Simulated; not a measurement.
Isolated molecules relaxed with PBE0-D4/def2-TZVP; ΔE leaves out vibrations. CCSD(T)/CBS is the MP2 limit (def2-TZVPP, def2-QZVPP) plus CCSD(T) − MP2 in def2-TZVPP, frozen cores. Functionals use def2-TZVPP. Elements past krypton have def2 core potentials. For Ga, In, Se outer-core shells are correlated without core-valence functions, which leaves a few kJ/mol of doubt a bond. Scalar relativity is left out up to krypton. Each species was taken in one conformer, which may not be the lowest.

Consider the formal exchange of groups at the Se–In bond: `C[Se][InH][Cl]` + `[F][GaH2]` → `C[Se][GaH][F]` + `[Cl][InH2]`.

`C[Se][InH][Cl]`:

```xyz
8

C     0.520    0.309   -1.362
Se    1.226   -0.971   -0.053
In   -0.417   -0.616    1.765
Cl   -1.993    1.015    1.175
H     0.488    1.308   -0.937
H     1.212    0.282   -2.201
H    -0.472    0.008   -1.687
H    -0.564   -1.334    3.300
```

`[F][GaH2]`:

```xyz
4

F     1.401   -0.132    0.829
Ga   -0.108    0.010   -0.064
H    -0.962   -1.290   -0.065
H    -0.331    1.412   -0.700
```

`C[Se][GaH][F]`:

```xyz
8

C     0.596   -1.283   -0.181
Se    0.165    0.151   -1.453
Ga   -0.734    1.649    0.034
F    -0.730    1.042    1.691
H     0.053   -2.174   -0.487
H     0.304   -0.989    0.824
H     1.668   -1.459   -0.227
H    -1.322    3.063   -0.203
```

`[Cl][InH2]`:

Cartesian coordinates in Å:
```
Cl 1.349 1.333 0.861
In -0.168 -0.167 -0.108
H 0.459 -1.748 -0.217
H -1.639 0.581 -0.537
```

Task: Is it downhill or uphill in electronic energy at CCSD(T)/CBS, and by how much? (An estimate is asked.)

Result: The calculation gave: Uphill: ΔE = +6.8 kJ/mol.

Task: What do these levels give: BLYP-D4, CAM-B3LYP-D4, PBE0, LC-ωPBE, SCS-MP2/def2-TZVPP, HF/def2-QZVPP? (Best estimate.)

Result: Computed: BLYP-D4 3.9, CAM-B3LYP-D4 1.7, PBE0 0.4, LC-ωPBE -0.5, SCS-MP2/def2-TZVPP 5.7, HF/def2-QZVPP 4.3 kJ/mol.

Largest T1 diagnostic among the species: 0.014.

Leaving LDA and LC-ωPBE aside and taking each functional with its dispersion term where it has one, the values, not all of them listed here, spread over 3.1 kJ/mol, from r2SCAN-D4 to BLYP-D4. At CCSD(T), def2-SVP lies −4.3 kJ/mol from the extrapolated value and def2-TZVPP −4.7 kJ/mol.

Wall-clock times of runs on species here (4 to 8 atoms): BLYP-D4/def2-TZVPP single point (4 runs), 0.7 to 2.7 s each on 2 to 4 threads; PBE0-D4/def2-TZVPP single point (4 runs), 0.8 to 4.2 s each on 2 to 4 threads; B3LYP-D4/def2-TZVPP single point (4 runs), 1.1 to 6.5 s each on 2 to 4 threads; CCSD(T)/def2-QZVPP single point (2 runs), 7 to 9 s each on 2 to 4 threads, plus one NVIDIA H100 GPU for one of the runs; MP2/def2-QZVPP single point (2 runs), 21 s each on 4 threads; CCSD(T)/def2-TZVPP single point (4 runs), 2 s to 3.6 min each on 2 to 4 threads. The processor was Arm Neoverse V1 (where recorded). Some hosts and some GPUs were shared with other jobs. The program was a development build.
